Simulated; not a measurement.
Isoelectronic series with 3 electrons, all held in the configuration [He] 2s1, which need not be the ground one along the series. Method: scalar-relativistic Kohn-Sham, BLYP, spin-polarised, spherical densities, point nucleus; open shells are filled with parallel spins first (spin-orbit coupling, left out, can overturn this in heavy ions); computed with a radial shooting solver on a logarithmic mesh with Libxc functionals. Total energies (hartree) and mean radii <r> (bohr):

| ion | E (hartree) | 2s up | 1s down |
|---|---|---|---|
| Ir74+ | -7229.3792 | 0.07035 | 0.01736 |
| Pt75+ | -7440.3738 | 0.06918 | 0.01707 |
| Au76+ | -7655.4530 | 0.06804 | 0.01679 |
| Hg77+ | -7874.6949 | 0.06692 | 0.01651 |
| Tl78+ | -8098.1812 | 0.06583 | 0.01624 |
| Pb79+ | -8325.9973 | 0.06476 | 0.01597 |
| Bi80+ | -8558.2328 | 0.06371 | 0.01572 |
| Po81+ | -8794.9812 | 0.06269 | 0.01546 |
| At82+ | -9036.3408 | 0.06168 | 0.01521 |
| Rn83+ | -9282.4145 | 0.06069 | 0.01496 |
| Fr84+ | -9533.3106 | 0.05972 | 0.01472 |
| Ra85+ | -9789.1426 | 0.05877 | 0.01449 |
| Ac86+ | -10050.0300 | 0.05783 | 0.01425 |

Timing: 13 timed runs behind this took 0.06 s of wall time each, on one thread (processor not recorded).
